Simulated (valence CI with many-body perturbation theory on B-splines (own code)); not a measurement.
Results of a calculation; reference values are marked as such.
**Energy levels of Sg91+**

Method: configuration interaction combined with many-body perturbation theory (CI+MBPT): five valence electrons over a frozen Dirac-Fock core [Ne], radial functions for each j: 9 s, 9 p, 8 d, 6 f, 3 g, 1 h, with the one-electron correlation potential Σ1 (screened to all orders), the two-electron term Σ2, the three-electron term Σ3, Breit, model QED; selected single and double excitations, second order for the rest, scaled by the run's own slope (own B-spline code, finite nucleus).

No measured spectrum was set against this ion. As an estimate, large intervals hold to a few tenths of a per cent, small ones and those within an open d or f shell to about a per cent. Among the levels kept, up to 1300 cm⁻¹ of a level comes from second order outside the variational space, and about a tenth of that is noise between levels of different J, which matters for small intervals.

Levels 1 to 34 of 34, with energies above the lowest level, (3s^2 3p1/2^2 3p3/2) J=3/2. "Leading %" is the weight of the configuration and term that name the level; weights of strongly mixed levels are sums over their largest components and can fall short, so below about 35 % the name and the second component can differ from the true leading terms, or belong to a minority configuration. In the jj column 3d3/2^4 stands for four electrons in 3d with j = 3/2.

| No. | Configuration | Term | J | E (eV) | Leading % | Leading jj | Second component |
| --- | --- | --- | --- | --- | --- | --- | --- |
| 1 | 3s2 3p3 | 2P° | 3/2 | 0.0 | 50 | 3s^2 3p1/2^2 3p3/2 (100 %) | 28 % 3s2 3p3 2D° |
| 2 | 3s2 3p2 3d | 2D | 3/2 | 367.8 | 44 | 3s^2 3p1/2^2 3d3/2 (100 %) | 32 % 3s2 3p2 3d 4F |
| 3 | 3s2 3p2 3d | 2D | 5/2 | 813.9 | 37 | 3s^2 3p1/2^2 3d5/2 (100 %) | 18 % 3s2 3p2 3d 4D |
| 4 | 3s2 3p3 | 4S° | 3/2 | 2164.5 | 55 | 3s^2 3p1/2 3p3/2^2 (100 %) | 44 % 3s2 3p3 2D° |
| 5 | 3s2 3p3 | 2D° | 5/2 | 2180.3 | 100 | 3s^2 3p1/2 3p3/2^2 (100 %) |  |
| 6 | 3s2 3p3 | 2P° | 1/2 | 2206.0 | 100 | 3s^2 3p1/2 3p3/2^2 (100 %) |  |
| 7 | 3s 3p4 | 4P | 5/2 | 2483.5 | 62 | 3s 3p1/2^2 3p3/2^2 (92 %) | 30 % 3s 3p4 2D |
| 8 | 3s2 3p2 3d | 4F | 3/2 | 2513.4 | 24 | 3s^2 3p1/2 3p3/2 3d3/2 (64 %) | 20 % 3s2 3p2 3d 2P |
| 9 | 3s2 3p2 3d | 4F | 5/2 | 2524.3 | 47 | 3s^2 3p1/2 3p3/2 3d3/2 (97 %) | 41 % 3s2 3p2 3d 2F |
| 10 | 3s2 3p2 3d | 4D | 1/2 | 2526.4 | 40 | 3s^2 3p1/2 3p3/2 3d3/2 (60 %) | 26 % 3s 3p4 2S |
| 11 | 3s2 3p2 3d | 4D | 1/2 | 2534.6 | 40 | 3s^2 3p1/2 3p3/2 3d3/2 (63 %) | 24 % 3s 3p4 2S |
| 12 | 3s2 3p2 3d | 2D | 3/2 | 2536.6 | 23 | 3s^2 3p1/2 3p3/2 3d3/2 (74 %) | 22 % 3s2 3p2 3d 4D |
| 13 | 3s2 3p2 3d | 2G | 7/2 | 2541.4 | 58 | 3s^2 3p1/2 3p3/2 3d3/2 (100 %) | 25 % 3s2 3p2 3d 2F |
| 14 | 3s2 3p2 3d | 2D | 5/2 | 2596.6 | 37 | 3s^2 3p1/2 3p3/2 3d3/2 (95 %) | 24 % 3s2 3p2 3d 2F |
| 15 | 3s2 3p2 3d | 2P | 1/2 | 2621.5 | 31 | 3s^2 3p1/2 3p3/2 3d3/2 (77 %) | 25 % 3s2 3p2 3d 4P |
| 16 | 3s2 3p2 3d | 2D | 3/2 | 2629.7 | 22 | 3s^2 3p1/2 3p3/2 3d3/2 (61 %) | 21 % 3s 3p4 2P |
| 17 | 3s 3p3 3d | 4D° | 5/2 | 2846.1 | 28 | 3s 3p1/2^2 3p3/2 3d3/2 (97 %) | 15 % 3s 3p3 3d 6D° |
| 18 | 3s 3p3 3d | 4D° | 3/2 | 2848.5 | 29 | 3s 3p1/2^2 3p3/2 3d3/2 (96 %) | 18 % 3s 3p3 3d 6D° |
| 19 | 3s 3p3 3d | 4P° | 1/2 | 2854.2 | 47 | 3s 3p1/2^2 3p3/2 3d3/2 (99 %) | 23 % 3s 3p3 3d 6D° |
| 20 | 3s 3p3 3d | 2F° | 7/2 | 2864.4 | 28 | 3s 3p1/2^2 3p3/2 3d3/2 (99 %) | 21 % 3s 3p3 3d 4F° |
| 21 | 3s 3p3 3d | 2D° | 3/2 | 2886.8 | 19 | 3s 3p1/2^2 3p3/2 3d3/2 (79 %) | 11 % 3s 3p3 3d 4D° |
| 22 | 3s2 3p 3d2 | 4G° | 5/2 | 2888.0 | 32 | 3s^2 3p1/2 3d3/2^2 (64 %) | 24 % 3s2 3p 3d2 2F° |
| 23 | 3s 3p3 3d | 4D° | 1/2 | 2907.7 | 36 | 3s 3p1/2^2 3p3/2 3d3/2 (77 %) | 25 % 3s 3p3 3d 2P° |
| 24 | 3s 3p3 3d | 2F° | 5/2 | 2932.5 | 20 | 3s 3p1/2^2 3p3/2 3d3/2 (67 %) | 17 % 3s2 3p 3d2 4G° |
| 25 | 3s2 3p2 3d | 4D | 7/2 | 2948.8 | 48 | 3s^2 3p1/2 3p3/2 3d5/2 (100 %) | 36 % 3s2 3p2 3d 4F |
| 26 | 3s2 3p2 3d | 2G | 9/2 | 2966.8 | 66 | 3s^2 3p1/2 3p3/2 3d5/2 (100 %) | 34 % 3s2 3p2 3d 4F |
| 27 | 3s2 3p2 3d | 2P | 3/2 | 2971.1 | 48 | 3s^2 3p1/2 3p3/2 3d5/2 (100 %) | 22 % 3s2 3p2 3d 4P |
| 28 | 3s2 3p2 3d | 2F | 5/2 | 2976.6 | 41 | 3s^2 3p1/2 3p3/2 3d5/2 (100 %) | 24 % 3s2 3p2 3d 2D |
| 29 | 3s2 3p 3d2 | 2P° | 1/2 | 2994.4 | 39 | 3s^2 3p1/2 3d3/2^2 (77 %) | 27 % 3s2 3p 3d2 4D° |
| 30 | 3s2 3p2 3d | 4P | 5/2 | 2999.7 | 42 | 3s^2 3p1/2 3p3/2 3d5/2 (99 %) | 39 % 3s2 3p2 3d 2D |
| 31 | 3s2 3p 3d2 | 2D° | 3/2 | 3004.7 | 33 | 3s^2 3p1/2 3d3/2^2 (76 %) | 24 % 3s2 3p 3d2 4F° |
| 32 | 3s2 3p2 3d | 2F | 7/2 | 3006.5 | 70 | 3s^2 3p1/2 3p3/2 3d5/2 (100 %) | 17 % 3s2 3p2 3d 4F |
| 33 | 3s2 3p2 3d | 2D | 3/2 | 3021.2 | 59 | 3s^2 3p1/2 3p3/2 3d5/2 (100 %) | 24 % 3s2 3p2 3d 2P |
| 34 | 3s2 3p2 3d | 2P | 1/2 | 3024.5 | 54 | 3s^2 3p1/2 3p3/2 3d5/2 (99 %) | 39 % 3s2 3p2 3d 2S |

The ionisation energy to 3s2 3p2 3P_0 of the next ion comes out as 14191 eV (NIST: 14200 ± 300 eV (theoretical)). All 34 levels together are meant to be complete up to 3124.9 eV.

Cost: the calculation behind this needed 34 s on one thread of Arm Neoverse V1. The host was shared with other jobs, which can slow a run.
